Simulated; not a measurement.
Results of a calculation; reference values are marked as such.
Species: Es58+. Configuration: [Kr] 4d5.

Code: a radial shooting solver on a logarithmic mesh with Libxc functionals. Model: scalar-relativistic Kohn-Sham, PBEsol, spin-polarised, spherical densities, finite nucleus; open shells are filled with parallel spins first (spin-orbit coupling, left out, can overturn this in heavy ions); Fermi nuclear charge, rms radius 5.85 fm (estimated from 0.836 A^(1/3) + 0.57 fm).

Energy parts (hartree):
| part | energy |
|---|---|
| total | -31156.5962 |
| kinetic | 38397.8808 |
| electron-nucleus | -74950.0531 |
| Hartree | 5793.6781 |
| exchange-correlation | -398.1021 |

Orbitals (lengths in bohr, moments of r in powers of bohr; <r^-3> diverges for s and p1/2; r(max) is where P^2 peaks):
| orbital | occ. | eigenvalue (hartree) | <r^2> | r(max) | <r^-3> |
|---|---|---|---|---|---|
| 1s up | 1 | -5225.358 | 0.0002115 | 0.007068 | - |
| 1s down | 1 | -5225.349 | 0.0002115 | 0.007068 | - |
| 2s up | 1 | -1101.838 | 0.003124 | 0.04298 | - |
| 2s down | 1 | -1101.537 | 0.003123 | 0.04297 | - |
| 2p up | 3 | -912.9540 | 0.002913 | 0.03756 | 65350 |
| 2p down | 3 | -912.6854 | 0.002912 | 0.03756 | 65380 |
| 3s up | 1 | -369.5025 | 0.01967 | 0.1217 | - |
| 3s down | 1 | -369.3280 | 0.01965 | 0.1217 | - |
| 3p up | 3 | -317.4975 | 0.02156 | 0.1261 | 16790 |
| 3p down | 3 | -317.3051 | 0.02153 | 0.1261 | 16800 |
| 3d up | 5 | -278.4625 | 0.01790 | 0.1032 | 1740 |
| 3d down | 5 | -278.1915 | 0.01789 | 0.1032 | 1739 |
| 4s up | 1 | -170.6543 | 0.07863 | 0.2599 | - |
| 4s down | 1 | -169.9238 | 0.07866 | 0.2598 | - |
| 4p up | 3 | -151.7924 | 0.08891 | 0.2765 | 5694 |
| 4p down | 3 | -151.0751 | 0.08904 | 0.2764 | 5682 |
| 4d up | 5 | -136.2972 | 0.08880 | 0.2720 | 583.5 |
| 4d down | 0 | -135.5748 | 0.08897 | 0.2719 | 583.1 |

The highest occupied level is 4d up at -3708.8 eV. For comparison, the ionisation energy in NIST's Atomic Spectra Database is 3694 eV (theoretical). In exact Kohn-Sham theory the highest level is minus the ionisation energy, but local and semilocal functionals leave it too shallow, through self-interaction and a potential that decays too fast; potentials with the right tail come closer. Spin moment in Bohr magnetons: 5. The density falls to 0.001 e/bohr^3 at r = 0.78 bohr.

Time and hardware: the run behind this took 0.17 s of wall time on one thread (processor not recorded).
